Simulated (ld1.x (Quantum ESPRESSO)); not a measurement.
# Am (Z = 95): excitation energies, all-electron against TM

ld1.x (Quantum ESPRESSO) 7.5 input, shortened:

```
&input
   title='Am', zed=95., rel=1, dft='PZ', iswitch=3,
   config='[Rn] 5f7 6d0 7s0.5 7p0'
 /
 &inputp
   pseudotype=2, tm=.true., lloc=-1, rcloc=1.20,
   nlcc=.true., new_core_ps=.true., rcore=0.95
 /
4
7S  1  0   0.50   0.00  3.25  3.25  0.0
6P  2  1   6.00   0.00  2.70  2.70  0.0
6D  3  2   0.00   0.00  2.55  2.55  0.0
5F  4  3   7.00   0.00  1.25  1.25  0.0
 &test
   configts(1)='5f7 6p6 6d0 7s0.5 7p0'
 /
```

Energies are relative to the spin-unpolarised reference configuration 5f7 6p6 6d0 7s0.5 7p0; without spin polarisation the order of configurations can differ from experiment. Spin-polarised rows fill each open shell by Hund’s rule, majority spin first. Not all tests gave a result: 3 of 9 tests not solved or not reliable. Left out of the table: 5f6 6p6 6d1 7s1 7p0 (solver errors, printed error -3.8 eV); 5f7 6p6 6d0.5 7s1.5 7p0 (solver errors, printed error -671 meV); 5f7 6p6 6d0 7s2 7p0 (spin-polarised) (solver errors, printed error -1669 eV).

| valence configuration | charge | ΔE all-electron (eV) | error AE − PS (meV) |
| --- | --- | --- | --- |
| 5f7 6p6 6d0 7s1 7p0 | +1 | -5.365 | +2.6 |
| 5f7 6p6 6d0 7s0 7p0 | +2 | 6.774 | -7.8 |
| 5f5 6p6 6d0 7s0 7p0 | +4 | 66.985 | -113 |
| 5f7 6p6 6d0 7s0.5 7p0 (spin-polarised) | +1.5 | -6.002 | +90 |

(1) What are ΔE and the potential's error for 5f7 6p6 6d0 7s2 7p0?

(2) What are ΔE and the potential's error for 5f7 6p5 6d0 7s2 7p0?

Note: ghost states, extra bound levels that the all-electron valence spectrum of the same l lacks: s at -431.2 eV, p at -109.1 eV, s at -107.6 eV, d at -11.3 eV. A true bound ghost makes a file unfit for plane-wave use.

Answers

(1) ΔE = -12.012 eV all-electron; the error (AE − PS) is +4.4 meV.

(2) ΔE = 15.673 eV all-electron; the error (AE − PS) is -148 meV.

Time and hardware: the run behind this took 3.6 s of wall time on one thread (processor not recorded).
